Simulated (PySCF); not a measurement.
## Substituent chemical shifts

Parent skeleton `[N:1]#[C:2][CH2:3][SiH2:4][CH2:5][SiH3:6]`; one hydrogen on atom 6 is replaced by X. Hydrogens on one atom are averaged.

Computed data (PySCF 2.14.0 with density-fitted response routines): structure optimised with GFN2-xTB, shieldings: GIAO PBE0/pcSseg-1. No solvent model, one conformer, no relativistic terms, equivalent nuclei averaged.

Shifts are taken against calculated references (same method and geometry level): ¹⁵N (267.73 ppm) against NH3; ¹³C (186.93 ppm) and ²⁹Si (349.16 ppm) and ¹H (31.72 ppm) against TMS.

(1) Order these by the shift of C2, most shielded first.
A. X = NHCOCH3
B. X = SSiH3
C. X = CHO
D. X = OSiH3

(2) Order these by the shift of C3, most shielded first.
A. X = NHCOCH3
B. X = CHO
C. X = OSiH3

(3) Order these by the shift of H(Si4), most shielded first.
A. X = cPr
B. X = NHCOCH3
C. X = CHO

## Answers

(1) D (121.6 ppm), B (123.3 ppm), C (125.0 ppm), A (128.1 ppm).

(2) A (-2.8 ppm), C (-1.2 ppm), B (4.5 ppm).

(3) A (4.41 ppm), B (4.53 ppm), C (4.84 ppm).

Experimental scales use liquid or dissolved standards, which lie at an offset from isolated NH3 (liquid NH3: subtract about 20 ppm). Unscaled 15N shifts of sp2 nitrogen come out 20 to 40 ppm too high even then.

Run times: 9 timed runs behind this (PBE0/pcSseg-1 NMR shielding; inputs of 17 to 24 atoms) took 35 to 97 s of wall time each (median 40 s), on one thread of various Arm Neoverse and Intel Xeon processors. The hosts were shared with other jobs.
